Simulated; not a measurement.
The arsenic ion As4+, configuration [Ar] 3d10 4s1 (the NIST ground configuration). Calculated with a radial shooting solver on a logarithmic mesh with Libxc functionals: scalar-relativistic Kohn-Sham, LDA (Slater exchange, VWN5 correlation), spin-polarised, spherical densities, finite nucleus; open shells are filled with parallel spins first; Fermi nuclear charge, rms radius 4.0968 fm.

Normalised radial functions P(r) = r R(r), r in bohr:

```
   r/bohr * 3s down (the largest magnitude, 1.44, reaches the edge; | marks zero)
 0.001983                             | *
 0.002254                             | *
 0.002582                             | *
 0.002935                             |  *
 0.003362                             |  *
 0.003821                             |  *
 0.004378                             |   *
 0.004976                             |   *
 0.005656                             |   *
 0.006479                             |    *
 0.007364                             |    *
 0.008437                             |     *
 0.009589                             |     *
  0.01099                             |      *
  0.01249                             |      *
  0.01431                             |       *
  0.01626                             |       *
  0.01848                             |       *
  0.02117                             |       *
  0.02406                             |       *
  0.02757                             |       *
  0.03133                             |       *
   0.0359                             |      *
   0.0408                             |     *
  0.04674                             |   *
  0.05312                             | *
  0.06038                            *|
  0.06917                          *  |
  0.07862                       *     |
  0.09007                    *        |
   0.1024                 *           |
   0.1173               *             |
   0.1333              *              |
   0.1527               *             |
   0.1736                *            |
   0.1973                    *        |
    0.226                         *   |
   0.2569                             | *
   0.2943                             |        *
   0.3345                             |              *
   0.3832                             |                    *
   0.4356                             |                        *
    0.499                             |                          *
   0.5672                             |                          *
   0.6446                             |                        *
   0.7385                             |                    *
   0.8394                             |                *
   0.9616                             |           *
    1.093                             |       *
    1.252                             |    *
    1.423                             |  *
     1.63                             |*
    1.853                             |*
    2.106                             *
    2.413                             *
    2.743                             *
    3.142                             *
    3.571                             *
    4.091                             *
     4.65                             *
    5.327                             *
    6.055                             *
```

3s down: eigenvalue -239.82 eV, 2 radial nodes at r = 0.0588, 0.248 bohr, <r> = 0.599 bohr, 90 % of the charge inside 0.894 bohr.

The run behind this took 3.3 s of wall time on one thread (processor not recorded).
